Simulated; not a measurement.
`CCB(S)O[SiH3]` + `O[Si]O[SiH3]` → `CCB(O)S` + `[SiH3]O[Si]O[SiH3]`  (redistribution)

Calculated with an electronic-structure code (gas phase, PBE0-D4/def2-TZVP geometries, no zero-point term in ΔE). CCSD(T)/CBS is the MP2 limit (def2-TZVPP, def2-QZVPP) plus CCSD(T) − MP2 in def2-TZVPP, frozen cores. This one scheme is used for every species. Functionals use def2-TZVPP. B3LYP here is the variant with VWN-RPA as its local correlation; programs differ in this. One conformer a species, not always the lowest.

`CCB(S)O[SiH3]`:

Cartesian coordinates in Å:
```
C 0.841 -0.949 -1.728
C -0.035 -1.420 -0.574
B -0.392 -0.312 0.483
S -1.420 -0.688 1.949
O 0.061 0.956 0.323
Si -0.023 2.416 1.084
H 1.797 -0.563 -1.367
H 1.053 -1.761 -2.428
H 0.361 -0.143 -2.286
H 0.444 -2.255 -0.047
H -0.974 -1.841 -0.955
H -1.600 -1.985 1.659
H -0.779 2.310 2.358
H -0.698 3.370 0.173
H 1.363 2.867 1.354
```

`O[Si]O[SiH3]`:

Z-matrix (Å, degrees):
```
Si
O 1 1.646
H 1 1.484 2 108.8
H 1 1.484 2 108.8 3 119.4
H 1 1.486 2 110.6 3 -120.3
Si 2 1.656 1 142.0 3 119.9
O 6 1.643 2 101.2 1 -179.6
H 7 0.963 6 118.3 2 0.0
```

`CCB(O)S`:

Cartesian coordinates in Å:
```
C 0.091 1.135 1.185
C 0.580 -0.050 0.362
B -0.391 -0.512 -0.782
O -1.568 0.142 -0.963
S 0.003 -1.912 -1.891
H -0.069 2.014 0.557
H 0.810 1.406 1.963
H -0.861 0.914 1.672
H 1.555 0.175 -0.089
H 0.773 -0.912 1.013
H -2.115 -0.191 -1.679
H 1.192 -2.210 -1.348
```

`[SiH3]O[Si]O[SiH3]`:

Cartesian coordinates in Å:
```
Si 0.927 -1.606 2.225
O 0.473 -0.605 1.003
Si 0.646 0.867 0.300
O -0.390 0.718 -0.963
Si -1.055 1.433 -2.284
H 1.925 -0.939 3.102
H 1.524 -2.833 1.643
H -0.272 -1.961 3.023
H -0.724 0.625 -3.483
H -0.524 2.811 -2.456
H -2.527 1.490 -2.109
```

Task: Is it downhill or uphill in electronic energy at CCSD(T)/CBS, and by how much? (Best estimate.)

Result: Computed: Downhill: ΔE = -2.0 kcal/mol.

Task: What do these levels give: PBE-D4, r2SCAN-D4, PBE0-D4, B3LYP-D4, PBE, r2SCAN, PBE0, B3LYP, HF/def2-QZVPP, SCS-MP2/def2-QZVPP, MP2/CBS(def2), CCSD/CBS(def2)? (An estimate is asked.)

Result: The calculation gave: PBE-D4 -1.9, r2SCAN-D4 -2.3, PBE0-D4 -2.0, B3LYP-D4 -1.9, PBE -2.4, r2SCAN -2.5, PBE0 -2.5, B3LYP -2.7, HF/def2-QZVPP -3.5, SCS-MP2/def2-QZVPP -2.2, MP2/CBS(def2) -1.8, CCSD/CBS(def2) -2.2 kcal/mol.

Largest T1 diagnostic among the species: 0.014.

The D4 term adds +0.8 kcal/mol with B3LYP and +0.5 kcal/mol with PBE0; it sums over pairs of atoms, weighted by their polarisabilities, and B3LYP, whose exchange is more repulsive, gets the larger term. In def2-TZVPP, CCSD(T) changes the Hartree–Fock value by +1.2 kcal/mol (the triples alone add +0.2 kcal/mol) and MP2 changes it by +1.4 kcal/mol.

Wall-clock times of runs on species here (8 to 15 atoms): PBE-D4/def2-TZVPP single point (4 runs), 2.1 to 2.8 s each on 2 to 4 threads, plus one NVIDIA H100 GPU for one of the runs; B3LYP-D4/def2-TZVPP single point (4 runs), 2.4 to 5 s each on 2 to 4 threads, plus one NVIDIA H100 GPU for one of the runs; MP2/def2-QZVPP single point (3 runs), 4 to 26 s each on 2 to 4 threads, plus one NVIDIA H100 GPU for one of the runs; PBE0-D4/def2-TZVP vibrational analysis (3 runs), 83 s to 3 min each on 2 to 4 threads. They ran on various AMD EPYC, Arm Neoverse and Intel Xeon processors. The hosts and some GPUs were shared with other jobs. The program was a development build.
